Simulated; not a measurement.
Md91+, configuration [He] 2s1.5 2p6 3s0.5 (fractional occupations, a model configuration). All-electron calculation, scalar-relativistic Kohn-Sham, r2SCAN, spin-polarised, spherical densities, finite nucleus; open shells are filled with parallel spins first (spin-orbit coupling, left out, can overturn this in heavy ions); meta-GGA in the generalised Kohn-Sham scheme; Fermi nuclear charge, rms radius 5.89 fm (estimated from 0.836 A^(1/3) + 0.57 fm). Program: a radial shooting solver on a logarithmic mesh with Libxc functionals.

Normalised radial functions P(r) = r R(r), r in bohr:

```
   r/bohr * 1s down, o 3s down (the largest magnitude, 8.03, reaches the edge; | marks zero, & curves that meet)
0.0006843                             | o       *
0.0008425                             |  o        *
 0.001037                             |  o         *
 0.001287                             |  o           *
 0.001585                             |  o             *
 0.001952                             |   o              *
 0.002422                             |   o                *
 0.002982                             |   o                  *
 0.003701                             |   o                   *
 0.004557                             |   o                     *
  0.00561                             |   o                      *
 0.006963                             |   o                      *
 0.008573                             |  o                      *
  0.01064                             | o                      *
   0.0131                             o                     *
  0.01613                           o |                  *
  0.02002                         o   |              *
  0.02465                       o     |          *
  0.03035                      o      |      *
  0.03766                       o     |   *
  0.04637                         o   | *
  0.05755                             o*
  0.07085                             *    o
  0.08724                             *        o
   0.1083                             *          o
   0.1333                             *         o
   0.1641                             *      o
   0.2037                             *   o
   0.2508                             *o
   0.3113                             &
   0.3832                             &
```

1s down: eigenvalue -156692 eV, 0 radial nodes, <r> = 0.0118 bohr, 90 % of the charge inside 0.0221 bohr. 3s down (empty): eigenvalue -15562.6 eV, 2 radial nodes at r = 0.0131, 0.0574 bohr, <r> = 0.119 bohr, 90 % of the charge inside 0.174 bohr.

Cost: the run behind this took 0.07 s (wall time) on one thread (processor not recorded).
